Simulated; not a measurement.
O4+, configuration [He] 2s1.5 2p0.5 (fractional occupations, a model configuration).

Calculated with a radial shooting solver on a logarithmic mesh with Libxc functionals: scalar-relativistic Kohn-Sham, MS2 meta-GGA, spin-polarised, spherical densities, finite nucleus; open shells are filled with parallel spins first; meta-GGA in the generalised Kohn-Sham scheme; Fermi nuclear charge, rms radius 2.6991 fm.

Energy parts (eV):
part                     energy
total                 -1856.398
kinetic                1856.762
electron-nucleus      -4009.829
Hartree                 462.867
exchange-correlation   -166.197

Orbitals (lengths in bohr, moments of r in powers of bohr; <r^-3> diverges for s and p1/2):
orbital  occ.  eigenvalue (eV)  <r^-3>     <r^4>
1s up       1        -623.7429       -  0.007308
1s down     1        -622.3869       -  0.007248
2s up       1        -105.0446       -     1.711
2s down   0.5         -99.8784       -     1.847
2p up     0.5         -89.8202   9.615     1.549

The highest occupied level is 2p up at -89.820 eV. The density falls to 0.001 e/bohr^3 at r = 2.13 bohr. The electron density at the nucleus is 325.3 e/bohr^3 (large components only).

Empty levels of this run are not shown, since the potential may be unsettled where no density lies.

The run behind this took 0.17 s of wall time on one thread (processor not recorded).
